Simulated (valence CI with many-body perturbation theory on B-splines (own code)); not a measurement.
Pa78+: electric-dipole lines

Method: configuration interaction combined with many-body perturbation theory (CI+MBPT): three valence electrons over a frozen Dirac-Fock core [Ne], radial functions for each j: 11 s, 11 p, 10 d, 8 f, 5 g, 2 h, with the one-electron correlation potential Σ1, the two-electron term Σ2, the three-electron term Σ3, Breit, model QED; selected CI, second order for the rest, scaled by the run's own slope (own B-spline code, finite nucleus).

No measured spectrum was set against this ion. As an estimate, large intervals hold to a few tenths of a per cent, small ones and those within an open d or f shell to about a per cent.

Lines 201 to 250 of 579 in falling wavelength, among levels below 44518 × 10³ cm⁻¹, chosen from the strongest by gf and those to the six lowest levels. Wavelengths and rates use the calculated energies. Electric multipoles are in the length gauge, E1 and E2 with the static RPA response of the core. Weak lines are less certain than strong ones. Lines between different terms over intervals too small for the method are left out, as are lines whose strength nearly cancels. The highest levels of a list are the least certain.

Levels are named by their leading jj configuration (3d3/2^4 stands for four electrons in 3d with j = 3/2), which in mixed levels can hold well under half, so a name can repeat and another be missing. Letters in brackets count levels of one name in rising energy.

```tsv
λ vac (nm)	Upper	Lower	A (s⁻¹)	S (a.u.) with core polarisation	S without
2.336	(3s 3d5/2^2) J=9/2	(3s 3p3/2 3d5/2) J=9/2	4.69e+11	2.95e-02	2.98e-02
2.335	(3s 3d3/2 3d5/2) J=7/2 [b]	(3s 3p3/2 3d3/2) J=7/2	1.48e+11	7.43e-03	7.51e-03
2.315	(3s 3p3/2 3d5/2) J=7/2 [b]	(3s 3p3/2^2) J=5/2	4.71e+11	2.31e-02	2.33e-02
2.306	(3p3/2 3d5/2^2) J=7/2 [b]	(3p3/2^2 3d5/2) J=7/2	5.90e+11	2.86e-02	2.89e-02
2.299	(3d5/2^3) J=5/2	(3p3/2 3d5/2^2) J=7/2 [a]	2.88e+11	1.03e-02	1.04e-02
2.283	(3p3/2 3d5/2^2) J=3/2 [b]	(3p3/2^2 3d5/2) J=1/2	3.52e+11	8.27e-03	8.36e-03
2.278	(3s 3p1/2 3d5/2) J=5/2 [b]	(3s 3p1/2 3p3/2) J=3/2 [a]	6.20e+09	2.17e-04	2.19e-04
2.260	(3s 3p1/2 3d5/2) J=3/2	(3s 3p1/2 3p3/2) J=3/2 [a]	8.56e+10	1.95e-03	1.97e-03
1.631	(3s^2 3p3/2) J=3/2	(3s 3p1/2^2) J=1/2	5.36e+09	4.59e-05	4.64e-05
1.051	(3p3/2^2 3d5/2) J=7/2	(3s 3p3/2 3d5/2) J=5/2 [b]	3.84e+12	1.76e-02	1.78e-02
1.042	(3p3/2 3d3/2 3d5/2) J=7/2 [a]	(3s 3d3/2 3d5/2) J=7/2 [b]	1.44e+12	6.44e-03	6.51e-03
1.038	(3s 3p1/2 3p3/2) J=3/2 [a]	(3s^2 3p1/2) J=1/2	1.04e+11	2.29e-04	2.31e-04
1.037	(3p3/2 3d5/2^2) J=5/2 [a]	(3s 3d5/2^2) J=3/2	4.21e+12	1.39e-02	1.41e-02
1.035	(3p3/2 3d3/2 3d5/2) J=3/2 [a]	(3s 3d3/2 3d5/2) J=3/2 [b]	2.85e+12	6.23e-03	6.31e-03
1.034	(3p3/2 3d3/2 3d5/2) J=5/2 [b]	(3s 3d3/2 3d5/2) J=3/2 [b]	1.60e+12	5.24e-03	5.30e-03
1.034	(3p3/2^2 3d5/2) J=1/2	(3s 3p3/2 3d5/2) J=3/2 [b]	6.69e+12	7.30e-03	7.39e-03
1.034	(3p3/2^2 3d3/2) J=1/2	(3s 3p3/2 3d3/2) J=1/2 [c]	7.96e+12	8.68e-03	8.78e-03
1.032	(3s 3p3/2 3d5/2) J=5/2 [a]	(3s^2 3d5/2) J=5/2	2.39e+12	7.77e-03	7.86e-03
1.031	(3p1/2 3p3/2 3d5/2) J=7/2 [a]	(3s 3p1/2 3d5/2) J=5/2 [b]	7.68e+11	3.32e-03	3.36e-03
1.031	(3p3/2 3d5/2^2) J=5/2 [a]	(3s 3d5/2^2) J=7/2	3.69e+12	1.20e-02	1.21e-02
1.029	(3p3/2 3d5/2^2) J=7/2 [a]	(3s 3d5/2^2) J=7/2	2.43e+12	1.05e-02	1.06e-02
1.028	(3p3/2^2 3d5/2) J=7/2	(3s 3p3/2 3d5/2) J=7/2 [b]	3.16e+12	1.35e-02	1.37e-02
1.028	(3p3/2 3d3/2 3d5/2) J=5/2 [a]	(3s 3d3/2 3d5/2) J=5/2 [b]	1.58e+12	5.08e-03	5.14e-03
1.027	(3p3/2^2 3d5/2) J=9/2	(3s 3p3/2 3d5/2) J=7/2 [b]	1.37e+13	7.31e-02	7.40e-02
1.026	(3p3/2 3d3/2 3d5/2) J=5/2 [b]	(3s 3d3/2 3d5/2) J=5/2 [b]	4.85e+12	1.55e-02	1.57e-02
1.025	(3s 3p3/2^2) J=5/2	(3s^2 3p3/2) J=3/2	4.55e+12	1.45e-02	1.47e-02
1.025	(3p3/2 3d5/2^2) J=9/2	(3s 3d5/2^2) J=7/2	4.57e+12	2.43e-02	2.46e-02
1.025	(3p3/2^2 3d3/2) J=7/2	(3s 3p3/2 3d3/2) J=5/2 [b]	2.12e+13	8.99e-02	9.10e-02
1.024	(3p3/2 3d3/2 3d5/2) J=9/2 [a]	(3s 3d3/2 3d5/2) J=7/2 [a]	7.67e+12	4.07e-02	4.12e-02
1.023	(3p3/2^2 3d3/2) J=3/2 [a]	(3s 3p3/2 3d3/2) J=3/2 [b]	4.57e+12	9.66e-03	9.77e-03
1.023	(3p1/2 3p3/2^2) J=3/2	(3s 3p1/2 3p3/2) J=1/2	7.29e+12	1.54e-02	1.56e-02
1.022	(3p1/2 3p3/2 3d5/2) J=3/2 [a]	(3s 3p1/2 3d5/2) J=3/2	5.37e+12	1.13e-02	1.15e-02
1.022	(3p3/2 3d5/2^2) J=5/2 [a]	(3s 3d5/2^2) J=5/2	5.01e+12	1.58e-02	1.60e-02
1.022	(3p3/2 3d3/2 3d5/2) J=11/2	(3s 3d3/2 3d5/2) J=9/2	1.83e+13	1.16e-01	1.17e-01
1.021	(3p3/2^2 3d5/2) J=1/2	(3s 3p3/2 3d5/2) J=1/2	2.90e+12	3.05e-03	3.08e-03
1.021	(3p3/2 3d3/2 3d5/2) J=7/2 [b]	(3s 3d3/2 3d5/2) J=5/2 [b]	8.30e+12	3.49e-02	3.53e-02
1.020	(3p3/2 3d3/2 3d5/2) J=7/2 [b]	(3s 3d3/2 3d5/2) J=7/2 [b]	6.55e+12	2.75e-02	2.78e-02
1.020	(3p1/2 3p3/2 3d5/2) J=7/2 [a]	(3s 3p1/2 3d5/2) J=7/2	9.19e+11	3.85e-03	3.90e-03
1.020	(3p3/2 3d5/2^2) J=7/2 [a]	(3s 3d5/2^2) J=5/2	9.28e+12	3.88e-02	3.93e-02
1.018	(3p3/2 3d5/2^2) J=11/2	(3s 3d5/2^2) J=9/2	1.20e+13	7.53e-02	7.62e-02
1.018	(3s 3p3/2 3d5/2) J=3/2 [a]	(3s^2 3d5/2) J=5/2	1.59e+12	3.31e-03	3.35e-03
1.018	(3p1/2 3p3/2^2) J=5/2	(3s 3p1/2 3p3/2) J=3/2 [b]	3.81e+12	1.19e-02	1.21e-02
1.017	(3p3/2 3d3/2^2) J=5/2	(3s 3d3/2^2) J=5/2	3.47e+12	1.08e-02	1.10e-02
1.017	(3p3/2 3d3/2^2) J=7/2	(3s 3d3/2^2) J=5/2	2.18e+13	9.05e-02	9.17e-02
1.015	(3p1/2 3p3/2 3d5/2) J=5/2 [a]	(3s 3p1/2 3d5/2) J=5/2 [b]	4.22e+12	1.31e-02	1.32e-02
1.015	(3p3/2 3d5/2^2) J=3/2 [a]	(3s 3d5/2^2) J=1/2	6.92e+12	1.43e-02	1.45e-02
1.015	(3p3/2^2 3d3/2) J=5/2	(3s 3p3/2 3d3/2) J=3/2 [b]	1.36e+13	4.21e-02	4.26e-02
1.015	(3p3/2 3d5/2^2) J=1/2	(3s 3d5/2^2) J=3/2	1.30e+13	1.34e-02	1.35e-02
1.014	(3p3/2^2 3d5/2) J=5/2 [a]	(3s 3p3/2 3d5/2) J=3/2 [b]	1.05e+13	3.25e-02	3.29e-02
1.014	(3p3/2 3d3/2 3d5/2) J=5/2 [c]	(3s 3d3/2 3d5/2) J=3/2 [b]	4.18e+12	1.29e-02	1.31e-02
```

The run behind this took 64 s of wall time on one thread of Arm Neoverse V1. The host was shared, so the time is rough.
